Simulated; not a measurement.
Born–Oppenheimer molecular dynamics of C₂H₇NOSSn (13 atoms, charge 0, multiplicity 1). It goes on from the last frame of an earlier run, with new velocities.

Level of theory: RKS PBE/def2-SVP.

| Property | Result |
| --- | --- |
| ensemble | NVE (Milne-controlled integrator) |
| time step | 1 fs |
| steps asked | 100 |
| starting velocities drawn for | 1000 K |
| seed | 813573 |

Frames 5 fs apart, positions in Å, forces in eV/Å.

Velocities at 40 fs (Å/ps):

```
C -7.40 -3.96 -9.08
N -1.87 11.54 4.61
C -3.61 -6.37 5.93
S 5.26 6.44 8.18
O -2.75 -7.10 -4.94
Sn 0.51 -1.76 -1.13
H -0.02 7.16 20.64
H 34.25 -7.50 -26.98
H 10.79 26.90 17.82
H -25.06 39.94 7.06
H -22.21 -2.14 -53.76
H -3.70 -22.43 -48.50
H -20.34 35.91 7.96
```

```xyz
13
Properties=species:S:1:pos:R:3:forces:R:3 time_fs=40 energy_less_start_eV=0.109 T=924
C -1.824 1.182 -0.604 1.17 -0.41 -1.04
N -0.775 1.304 0.540 -0.78 -0.96 -0.85
C 0.101 0.356 0.654 -1.64 0.19 -1.21
S 1.578 0.509 1.718 -0.58 0.08 -0.06
O -0.062 -0.795 -0.086 0.88 0.61 0.94
Sn 1.493 -2.011 -0.614 0.82 -0.29 0.58
H -1.875 2.234 -0.962 -0.99 -0.01 0.45
H -1.421 0.717 -1.579 0.31 -0.02 1.16
H -2.843 0.587 -0.583 1.48 1.25 1.08
H 1.319 1.779 2.213 -0.08 -0.52 -0.43
H 0.797 -3.210 -1.573 -0.36 -0.24 -0.33
H 2.720 -1.113 -1.413 -0.04 0.16 -0.12
H 2.169 -2.741 0.828 -0.19 0.17 -0.16
13
Properties=species:S:1:pos:R:3:forces:R:3 time_fs=45 energy_less_start_eV=0.213 T=854
C -1.831 1.168 -0.659 3.64 2.15 1.28
N -0.787 1.345 0.556 0.43 -2.88 -0.96
C 0.065 0.332 0.670 -1.52 1.29 -1.29
S 1.601 0.544 1.759 -1.56 0.46 -0.40
O -0.070 -0.823 -0.102 0.52 1.58 1.36
Sn 1.496 -2.020 -0.620 -0.08 -0.68 -1.77
H -1.979 2.253 -0.840 -0.34 -0.19 -0.45
H -1.289 0.711 -1.528 -0.61 -0.10 0.37
H -2.770 0.750 -0.384 -1.11 -1.03 0.47
H 1.211 1.836 2.172 0.26 -0.99 -0.45
H 0.687 -3.191 -1.810 0.46 0.70 1.06
H 2.685 -1.214 -1.648 -0.28 -0.02 0.41
H 2.062 -2.564 0.873 0.20 -0.31 0.37
13
Properties=species:S:1:pos:R:3:forces:R:3 time_fs=50 energy_less_start_eV=0.499 T=649
C -1.789 1.190 -0.678 -0.74 0.67 4.59
N -0.794 1.342 0.554 -0.09 -1.51 -1.41
C 0.001 0.329 0.662 0.60 0.11 -0.76
S 1.613 0.579 1.797 -1.23 -2.07 -1.31
O -0.070 -0.828 -0.098 0.09 1.73 1.14
Sn 1.499 -2.031 -0.629 -0.02 -0.13 -0.80
H -2.160 2.228 -0.815 0.59 -0.04 -0.84
H -1.235 0.641 -1.449 -0.68 -0.13 -0.51
H -2.762 0.765 -0.145 1.64 -0.24 -1.51
H 1.129 1.759 2.050 -0.44 1.71 0.41
H 0.663 -3.036 -1.827 0.09 -0.05 0.77
H 2.597 -1.311 -1.794 0.04 0.18 0.54
H 1.992 -2.447 0.974 0.14 -0.24 -0.30
13
Properties=species:S:1:pos:R:3:forces:R:3 time_fs=55 energy_less_start_eV=0.492 T=655
C -1.750 1.229 -0.618 1.55 -0.21 -0.44
N -0.803 1.316 0.529 -0.76 1.29 -1.14
C -0.050 0.327 0.639 2.82 -1.28 0.22
S 1.613 0.605 1.825 -2.60 1.02 -0.82
O -0.069 -0.808 -0.077 -0.04 0.76 0.46
Sn 1.502 -2.042 -0.639 0.42 1.09 1.44
H -2.215 2.188 -0.962 0.73 -0.14 0.20
H -1.317 0.561 -1.472 -0.62 1.16 0.92
H -2.522 0.676 -0.167 -2.09 -1.25 0.29
H 1.017 1.902 1.987 0.95 -1.30 -0.03
H 0.636 -2.914 -1.693 -1.06 -1.40 -0.64
H 2.524 -1.363 -1.823 0.54 0.46 0.17
H 1.958 -2.389 1.013 0.14 -0.21 -0.63
13
Properties=species:S:1:pos:R:3:forces:R:3 time_fs=60 energy_less_start_eV=0.646 T=545
C -1.704 1.256 -0.551 -4.35 -2.28 -0.78
N -0.819 1.306 0.488 2.01 0.81 1.54
C -0.049 0.309 0.621 2.15 1.64 1.36
S 1.596 0.634 1.847 -1.57 -1.28 -1.15
O -0.067 -0.779 -0.051 0.18 -1.59 -0.79
Sn 1.506 -2.051 -0.648 -1.09 0.32 -0.67
H -2.121 2.142 -1.063 -0.17 0.65 1.02
H -1.486 0.648 -1.403 1.60 -0.94 -1.43
H -2.546 0.459 -0.232 0.36 1.96 -0.35
H 1.077 1.853 1.930 -0.07 0.92 0.18
H 0.430 -3.049 -1.634 0.42 0.04 0.54
H 2.559 -1.318 -1.800 0.13 0.13 0.22
H 1.964 -2.386 0.932 0.38 -0.39 0.31
13
Properties=species:S:1:pos:R:3:forces:R:3 time_fs=65 energy_less_start_eV=0.278 T=802
C -1.729 1.242 -0.511 -0.79 -0.89 -5.08
N -0.804 1.309 0.472 2.46 0.00 2.62
C -0.006 0.320 0.628 1.12 2.45 1.32
S 1.566 0.656 1.861 -1.68 -0.45 -1.18
O -0.062 -0.771 -0.035 0.63 -2.01 -0.79
Sn 1.507 -2.059 -0.657 -1.42 -0.08 -0.55
H -2.043 2.214 -0.951 -0.24 0.08 0.54
H -1.368 0.642 -1.505 -0.08 0.96 1.41
H -2.571 0.587 -0.342 -1.27 -0.25 0.73
H 1.153 1.956 1.905 0.16 -0.10 0.03
H 0.297 -3.200 -1.481 1.11 0.73 0.57
H 2.628 -1.241 -1.726 -0.26 -0.18 0.22
H 2.054 -2.471 0.898 0.27 -0.26 0.14
13
Properties=species:S:1:pos:R:3:forces:R:3 time_fs=70 energy_less_start_eV=-0.073 T=1048
C -1.774 1.210 -0.554 -0.67 2.01 1.50
N -0.753 1.315 0.496 -1.20 0.63 0.79
C 0.061 0.371 0.659 0.90 -0.76 -0.17
S 1.525 0.674 1.866 -1.19 0.66 -0.95
O -0.048 -0.790 -0.029 1.11 0.07 0.55
Sn 1.506 -2.067 -0.667 -0.12 0.44 1.70
H -2.021 2.302 -0.723 -0.10 -0.72 -0.48
H -1.245 0.791 -1.383 -0.16 -0.74 -1.57
H -2.802 0.735 -0.318 1.46 0.00 -0.01
H 1.245 2.070 1.892 0.23 -1.36 -0.05
H 0.393 -3.211 -1.213 -0.05 -0.33 -0.48
H 2.647 -1.197 -1.608 -0.09 -0.06 -0.19
H 2.202 -2.612 0.885 -0.12 0.16 -0.66
13
Properties=species:S:1:pos:R:3:forces:R:3 time_fs=75 energy_less_start_eV=0.426 T=702
C -1.820 1.212 -0.584 2.84 0.75 1.45
N -0.718 1.330 0.535 -1.85 0.15 -0.54
C 0.143 0.413 0.687 -1.21 -1.53 -1.52
S 1.475 0.692 1.864 0.59 -2.75 -0.14
O -0.018 -0.810 -0.015 1.33 1.31 1.25
Sn 1.505 -2.074 -0.674 0.40 0.63 1.85
H -2.031 2.278 -0.599 -0.26 0.72 -1.03
H -1.204 0.846 -1.483 -1.65 0.09 0.59
H -2.823 0.815 -0.272 0.83 -0.87 -0.19
H 1.376 1.981 1.866 -0.37 1.96 -0.12
H 0.480 -3.299 -1.045 -0.64 -0.79 -0.86
H 2.644 -1.166 -1.534 0.04 0.09 -0.52
H 2.330 -2.722 0.742 -0.06 0.24 -0.21
13
Properties=species:S:1:pos:R:3:forces:R:3 time_fs=80 energy_less_start_eV=0.264 T=817
C -1.816 1.240 -0.581 1.70 1.46 1.96
N -0.712 1.347 0.564 -0.79 -0.76 -1.83
C 0.199 0.427 0.686 -3.63 -0.43 -2.17
S 1.429 0.698 1.861 1.75 0.77 0.86
O 0.032 -0.811 0.016 1.02 1.44 1.13
Sn 1.504 -2.081 -0.677 -0.46 -0.73 0.30
H -2.093 2.330 -0.690 -0.09 -0.75 -0.14
H -1.442 0.869 -1.555 0.11 -0.27 0.11
H -2.711 0.682 -0.236 0.19 -0.13 0.03
H 1.439 2.126 1.813 -0.24 -1.48 -0.09
H 0.455 -3.520 -1.064 0.56 1.04 -0.31
H 2.639 -1.124 -1.572 -0.32 -0.15 -0.36
H 2.449 -2.784 0.556 0.21 0.01 0.50
13
Properties=species:S:1:pos:R:3:forces:R:3 time_fs=85 energy_less_start_eV=0.226 T=842
C -1.772 1.290 -0.543 -0.90 -2.13 0.95
N -0.722 1.354 0.562 -0.43 -0.21 -2.75
C 0.190 0.432 0.645 -2.41 0.21 -0.53
S 1.396 0.705 1.864 1.61 -0.77 0.89
O 0.097 -0.791 0.063 0.13 0.48 0.19
Sn 1.502 -2.088 -0.680 0.56 -0.73 0.03
H -2.184 2.278 -0.815 -0.16 0.22 0.80
H -1.683 0.834 -1.583 1.42 -0.01 0.65
H -2.595 0.522 -0.182 0.74 1.64 -0.16
H 1.444 2.045 1.740 -0.15 0.30 -0.06
H 0.533 -3.532 -1.163 0.30 0.99 -0.09
H 2.561 -1.114 -1.694 -0.49 -0.28 -0.07
H 2.600 -2.831 0.465 -0.21 0.27 0.16
13
Properties=species:S:1:pos:R:3:forces:R:3 time_fs=90 energy_less_start_eV=0.140 T=901
C -1.740 1.314 -0.487 -0.25 -0.35 -2.20
N -0.738 1.357 0.517 0.34 1.05 -1.42
C 0.135 0.441 0.595 0.62 0.83 2.01
S 1.374 0.707 1.873 0.84 -0.45 0.28
O 0.163 -0.766 0.113 -0.87 -1.51 -1.20
Sn 1.502 -2.097 -0.682 1.90 0.86 0.63
H -2.294 2.239 -0.770 0.43 0.17 0.68
H -1.605 0.788 -1.511 0.99 0.58 0.80
H -2.420 0.606 -0.119 -2.34 -1.21 0.92
H 1.418 2.028 1.647 0.04 0.47 0.12
H 0.656 -3.349 -1.298 -1.06 -0.86 -0.50
H 2.377 -1.160 -1.838 -0.11 0.02 -0.06
H 2.704 -2.816 0.416 -0.53 0.41 -0.07
13
Properties=species:S:1:pos:R:3:forces:R:3 time_fs=95 energy_less_start_eV=0.441 T=690
C -1.728 1.318 -0.459 -4.56 -1.98 -0.22
N -0.747 1.377 0.450 1.82 1.37 2.02
C 0.091 0.463 0.582 2.56 -0.03 2.60
S 1.359 0.706 1.885 0.49 1.83 -0.39
O 0.217 -0.761 0.146 -1.57 -1.42 -1.30
Sn 1.505 -2.104 -0.684 0.33 0.36 -0.85
H -2.318 2.248 -0.588 0.41 0.22 -0.47
H -1.310 0.830 -1.335 -0.70 -0.13 -1.42
H -2.579 0.594 0.042 1.23 1.02 -1.41
H 1.399 2.104 1.592 0.10 -1.35 0.64
H 0.581 -3.298 -1.519 -0.29 -0.05 0.38
H 2.166 -1.204 -1.996 0.19 0.17 0.04
H 2.699 -2.715 0.366 -0.01 -0.02 0.37
```

Of the whole run (100 fs, mean temperature of the second half 754 K): The conserved energy stayed within 0.65 meV per atom of its start (net change -0.1 meV per atom), so the integration is sound. A run of 0.1 ps of so small a system gives no equilibrium averages.

Run time: 5.9 min on 2 threads of Arm Neoverse N1 (shared host), peak memory 0.18 GiB.
